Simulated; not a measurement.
Pd I, 46 electrons, occupied as [Kr] 4d10 (the NIST ground configuration).

All-electron calculation, Dirac Kohn-Sham, LDA (Slater exchange, Perdew-Wang correlation), spin-unpolarised, spherical densities, finite nucleus; Fermi nuclear charge, rms radius 4.5318 fm. Program: a radial shooting solver on a logarithmic mesh with Libxc functionals.

Energy parts (eV):
total: -137202.083
kinetic: 143261.327
electron-nucleus: -332702.451
Hartree: 56032.471
exchange-correlation: -3793.431

Orbitals (lengths in bohr, moments of r in powers of bohr; <r^-3> diverges for s and p1/2; r(90%) holds 90 % of the orbital's charge):
orbital,occ.,eigenvalue (eV),<r^-3>,r(90%),<r^2>,<r>
1s1/2,2,-24121.02,-,0.0572,0.001374,0.03188
2s1/2,2,-3521.760,-,0.214,0.02255,0.1381
2p1/2,2,-3268.801,-,0.192,0.01687,0.1172
2p3/2,4,-3109.647,3249,0.199,0.01820,0.1222
3s1/2,2,-634.4664,-,0.560,0.1652,0.3798
3p1/2,2,-534.4906,-,0.561,0.1607,0.3717
3p3/2,4,-506.7439,575.3,0.576,0.1701,0.3826
3d3/2,4,-328.9752,87.70,0.565,0.1513,0.3559
3d5/2,6,-323.4368,82.77,0.570,0.1541,0.3594
4s1/2,2,-85.3839,-,1.38,1.016,0.9459
4p1/2,2,-54.4349,-,1.52,1.200,1.021
4p3/2,4,-49.9388,93.00,1.57,1.279,1.054
4d3/2,4,-4.5796,7.222,2.62,3.152,1.570
4d5/2,6,-4.1406,6.645,2.70,3.320,1.607
5s1/2,0,-3.6132,-,5.16,13.15,3.355
5p1/2,0,-0.4190,-,9.49,41.28,5.722
5p3/2,0,-0.3319,1.745,10.2,47.28,6.097

The highest occupied level is 4d5/2 at -4.141 eV. The density falls to 0.001 e/bohr^3 at r = 4.08 bohr.

Time and hardware: the calculation behind this took 0.11 s (wall time) on one thread (processor not recorded).
